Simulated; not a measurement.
Values are calculated unless marked as measured or tabulated.
Db II, 104 electrons, occupied as [Rn] 5f14 6d2 7s2. Code: a radial shooting solver on a logarithmic mesh with Libxc functionals. Model: scalar-relativistic Kohn-Sham, PBE, spin-unpolarised, spherical densities, point nucleus.

Normalised radial functions P(r) = r R(r), r in bohr:

```
   r/bohr * 7s, o 6d (the largest magnitude, 0.716, reaches the edge; | marks zero, & curves that meet)
 0.002288                             o *
 0.003125                             o *
 0.004269                             o *
 0.005833                             o *
 0.008032                             o*
  0.01097                             &
  0.01499                            *|o
  0.02048                           * |o
  0.02798                          *  | o
  0.03822                           * |  o
  0.05264                             *    o
  0.07191                             |   * o
  0.09825                             |   &
   0.1342                            &|
   0.1834                      o*     |
   0.2505                      o   *  |
    0.345                             |o    *
   0.4713                             |      *   o
   0.6439                         *   |         o
   0.8796                *        o   |
    1.202          o             *    |
    1.655  o                          |            *
    2.261    o                        |                        *
    3.089            o                |                      *
     4.22                    o        |             *
    5.765                          o  |    *
    7.875                            o|*
```

7s: eigenvalue -13.422 eV, 6 radial nodes at r = 0.0117, 0.0503, 0.130, 0.282, 0.583, 1.31 bohr, <r> = 2.89 bohr, 90 % of the charge inside 4.18 bohr. 6d: eigenvalue -10.613 eV, 3 radial nodes at r = 0.129, 0.335, 0.818 bohr, <r> = 2.29 bohr, 90 % of the charge inside 3.54 bohr.

Timing: the run behind this took 0.23 s of wall time on one thread (processor not recorded).
